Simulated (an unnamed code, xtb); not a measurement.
**CH12SSi4: which of two isomers lies lower**

Structure X is `[SiH3]S[SiH2]C([SiH3])[SiH3]`, a singlet and structure Y is `C[Si@H]([SiH3])S[SiH2][SiH3]`, a singlet. Both are isolated molecules in the gas phase, relaxed with B3LYP/def2-SVP, each in the lowest conformer that the search found.

Task: Estimate E(Y) − E(X) at the level CCSD(T)/def2-SVP + ΔMP2/def2-TZVPP.

Result: Calculated at CCSD(T)/def2-SVP + ΔMP2/def2-TZVPP: E(Y) − E(X) = +3.8 kcal/mol, so structure X lies lower.

Level by level:

```
                             level        geometry  E(Y) − E(X) (kcal/mol)  departure from the last row (kcal/mol)  job, with rough time for the two
                          GFN2-xTB        GFN2-xTB                     +12.9                                    +9.1                      optimisation
                         HF/STO-3G        GFN2-xTB                      −9.2                                   −13.0              single point, 0.56 s
                r2SCAN-D4/def2-SVP        GFN2-xTB                      +1.1                                    −2.7               single point, 5.4 s
                    B3LYP/def2-SVP  B3LYP/def2-SVP                      −1.3                                    −5.1             optimisation, 2.1 min
                       HF/def2-SVP  B3LYP/def2-SVP                      +4.0                                    +0.2           part of the CCSD(T) run
                      MP2/def2-SVP  B3LYP/def2-SVP                      +5.5                                    +1.8           part of the CCSD(T) run
                  CCSD(T)/def2-SVP  B3LYP/def2-SVP                      +3.1                                    −0.7                      single point
CCSD(T)/def2-SVP + ΔMP2/def2-TZVPP  B3LYP/def2-SVP                      +3.8                                                        single point, 82 s
```

As drawn, Y has 2 Si–Si, 2 C–H in place of 2 C–Si, 2 Si–H.

HF/STO-3G, B3LYP/def2-SVP put the two in the other order. The largest departure from CCSD(T)/def2-SVP + ΔMP2/def2-TZVPP is that of HF/STO-3G, 13.0 kcal/mol. A small imaginary or near-zero mode remains, so no thermal terms are given. The last row adds to CCSD(T) the change of the MP2 difference between the two basis sets, here +0.7 kcal/mol.

The correlated steps freeze 26 core orbitals. Run with the unnamed code, xtb 6.7.1; the last row on 4 threads of Arm Neoverse V1 on a shared host.

Wall time of the runs with 18 atoms in the input: unnamed code (10 runs), 0.28 to 68 s each. They ran on 4 threads of Arm Neoverse V1. The times give a sense of scale. The machines were shared, so the times are rough. The unnamed code was a development build.
